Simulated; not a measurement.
BrHg, charge +1, triplet, at a GFN2-xTB geometry of the parent state (such geometries of metal compounds can be far from the true shape) (a state made from the parent by changing its charge; the spin is typed, not shown lowest) (core potentials on Hg); the program with BLYP/def2-SVP.

Input for the program:
Input:
```yaml
crystal:
  periodic: [false, false, false]
  atoms:
    - {symbol: Hg, position_ang: [-0.00000000, -0.00000000, -0.92386974]}
    - {symbol: Br, position_ang: [0.00000000, 0.00000000, 2.11170226]}
basis:
  gaussian:
    orbitals: def2-SVP
hamiltonian:
  xc: blyp
total_charge: 1
magnetization: {spin_polarized: false, initial_magnetization: 2}
```

Problem. Predict the main parts of the log of this run.

Solution. 
```
Functional definition: BLYP
658 factors; their error is unknown
mean field evaluation 1: about -74181.8832 eV, gradient 6.1e1 eV
mean field evaluation 2: about -74014.0539 eV, gradient 1.7e2 eV
mean field evaluation 4: about -74202.4468 eV, gradient 2.2e1 eV
mean field evaluation 8: about -74205.1064 eV, gradient 3.2e0 eV
mean field evaluation 16: about -74205.1402 eV, gradient 2.0e-2 eV
mean field evaluation 32: about -74180.6125 eV, gradient 3.3e1 eV
mean field evaluation 64: about -74205.0839 eV, gradient 4.1e0 eV
mean field evaluation 96: about -74203.1103 eV, gradient 1.1e1 eV
mean field evaluation 128: about -74203.8232 eV, gradient 2.0e0 eV
mean field evaluation 160: about -74155.9374 eV, gradient 2.9e1 eV
mean field -74205.07118502 eV, -2726.9860680458 hartree, gradient 7.0e-5 eV, S^2 2.000000; 10 other end points of the search recorded, 0 dependent functions left out
reference -74205.07145105 eV, -2726.9860778222 hartree; 28, 26 occupied and 36, 38 virtual orbitals, 658 factors
Total energy: -74205.07145105 eV, -2726.9860778222 hartree
```
